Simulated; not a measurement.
Reactions of GaH$_{3}$O, SMILES `[OH][GaH2]`.

Isolated molecules relaxed with PBE0-D4/def2-TZVP; ΔE leaves out vibrations. CCSD(T)/CBS is the MP2 limit (def2-TZVPP, def2-QZVPP) plus CCSD(T) − MP2 in def2-TZVPP, frozen cores. This one scheme is used for every species, atoms too. DFT in def2-TZVPP. B3LYP here is the variant with VWN-RPA as its local correlation; programs differ in this. No spin–orbit coupling; open shells (•) take unrestricted orbitals. Spin–orbit coupling would lower the free atoms: a little for O; clearly for Ga. Bonds to Ga are less sure, by a few kJ/mol each and by 10 to 20 or more in all where they break to atoms, as the def2 sets lack core-valence functions. Scalar relativity is left out up to krypton. One conformer a species, not always the lowest.

```tsv
reaction	B3LYP-D4 (kJ/mol)	CCSD/CBS(def2) (kJ/mol)	MP2/CBS(def2) (kJ/mol)	ωB97X-V (kJ/mol)
`[OH][GaH2]` + `N#C[SiH](F)Cl` → `[OH][GaH][F]` + `N#C[SiH2]Cl`	45	47	46	43
`[OH][GaH2]` + `FC([SiH3])B[SiH3]` → `F[CH]([GaH2])B[SiH3]` + `O[SiH3]`	-45	-50	-61	-40
`[OH][GaH2]` + `C[SiH2]C(=N)N` → `N=[C](N)[GaH2]` + `C[SiH2]O`	-20	-25	-24	-19
`[OH][GaH2]` → Ga• + 3 H• + O•	1376	1389	1426	1399
`[OH][GaH2]` + `[CH3][AlH][N]([SiH3])[SiH3]` → `[SiH3][N]([SiH3])[GaH2]` + `[CH3][AlH][OH]`	-29	-33	-33	-26
`[OH][GaH2]` → `[GaH2]`• + `[OH]`•	454	476	521	474
```

Problem. Give the CCSD(T)/CBS values in the same order. (An estimate is asked.)

Solution. The program gave: 47, -56, -23, 1408, -32, 489 kJ/mol.

Largest T1 diagnostic: 0.015, for `[OH][GaH2]`.

Wall times of runs on species here (2 to 15 atoms): PBE0-D4/def2-TZVPP single point (15 runs), 0.41 to 5.5 s each on 2 to 4 threads, plus one NVIDIA H100 GPU for one of the runs; PBE0-D4/def2-TZVP vibrational analysis (11 runs), 2.7 s to 4 min each on 2 to 4 threads. They ran on various AMD EPYC, Arm Neoverse and Intel Xeon processors (where recorded). Some hosts and some GPUs were shared with other jobs. The program was a development build.
